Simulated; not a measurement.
`FCOCF` and `O[SiH2]OCF` differ in one atom or group.

PBE0-D4/def2-TZVP geometries, multiplicity 1. Each molecule was computed in one conformer, which needn't be the lowest.

```csv
property,`FCOCF`
LUMO energy (ωB97M-V/def2-TZVPP) / eV,3.08
LUMO energy (PBE/def2-TZVPP) / eV,0.55
HOMO–LUMO gap (ωB97M-V/def2-TZVPP) / eV,14.95
HOMO energy (ωB97M-V/def2-TZVPP) / eV,-11.87
size of the dipole moment (B3LYP/def2-TZVPP) / D,0.11
HOMO energy (PBE0/def2-TZVPP) / eV,-9.44
```

(1) What does the change do to each property? (Estimate.)

Answers

(1) Computed: 
| property | `O[SiH2]OCF` | shift |
| --- | --- | --- |
| LUMO energy (ωB97M-V/def2-TZVPP) / eV | 1.86 | -1.22 |
| LUMO energy (PBE/def2-TZVPP) / eV | -0.57 | -1.12 |
| HOMO–LUMO gap (ωB97M-V/def2-TZVPP) / eV | 13.12 | -1.83 |
| HOMO energy (ωB97M-V/def2-TZVPP) / eV | -11.26 | 0.61 |
| size of the dipole moment (B3LYP/def2-TZVPP) / D | 2.47 | 2.36 |
| HOMO energy (PBE0/def2-TZVPP) / eV | -8.89 | 0.55 |

With PBE0 the HOMO rises by 0.55 eV and the LUMO falls by 1.18 eV, so the gap narrows by about 1.73 eV. PBE moves the HOMO by 0.45 eV and ωB97M-V by 0.61 eV. Dipoles are sizes alone; their direction can turn.

B3LYP here is the variant with VWN-RPA as its local correlation; programs differ in this.

Positive LUMOs are unbound, so they and the gaps depend on the basis.

Wall-clock times of runs on species here (9 to 10 atoms): PBE0-D4/def2-TZVPP single point (2 runs), 1.5 to 3.9 s each on 2 to 4 threads; B97M-V/def2-TZVPP single point, 3.9 s on 2 threads; PBE0-D4/def2-TZVP vibrational analysis, 60 s on 2 threads; PBE0-D4/def2-TZVP relaxation (2 runs), 2.5 to 2.8 min each on 2 to 4 threads. The processor was Arm Neoverse N1 (where recorded). Some hosts were shared, and the program was a development build.
